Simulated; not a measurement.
This geometry of CH4O2Si (8 atoms, charge 0, multiplicity 1) is a first-order saddle point.

These are results of RKS B3LYP/def2-SVP, not measurements.

```xyz
8
Properties=species:S:1:pos:R:3
O -1.258 1.170 -0.651
Si 0.008 0.617 0.252
C 0.246 -1.114 0.809
O 1.186 -0.226 -0.661
H -1.676 0.568 -1.278
H 0.447 1.779 1.042
H -0.417 -1.844 0.306
H 1.464 -0.950 0.180
```

Task: Which two structures does it join? (They come from a converged band through this point; their orientation in space is the band's.)

Result: Bonds broken: C3–O4, C3–H8. Bonds formed: O4–H8.

Image 0:

```xyz
8
Properties=species:S:1:pos:R:3
O -1.414 1.232 -0.536
Si 0.014 0.715 0.108
C 0.511 -1.016 0.366
O 1.047 -0.237 -0.800
H -1.897 0.629 -1.116
H 0.560 1.862 0.852
H -0.117 -1.865 0.054
H 1.296 -1.321 1.073
```

Image 8:

```xyz
8
Properties=species:S:1:pos:R:3
O -1.141 1.229 -0.743
Si -0.109 0.488 0.321
C -0.036 -1.208 0.944
O 1.125 -0.398 -0.528
H -1.652 0.663 -1.335
H 0.420 1.602 1.133
H -0.596 -1.922 0.308
H 1.989 -0.454 -0.098
```

Task: How far does it lie above each of them?

Result: 2.89 eV above the first and 0.42 eV above the second. This is the barrier of this one path; another mechanism may lie lower. The orbitals stay closed-shell, which can raise the energy where a bond breaks towards radicals; this wasn't checked here.

The run took 2.8 min on 1 thread of Arm Neoverse V1 (shared host), peak memory 0.15 GiB.
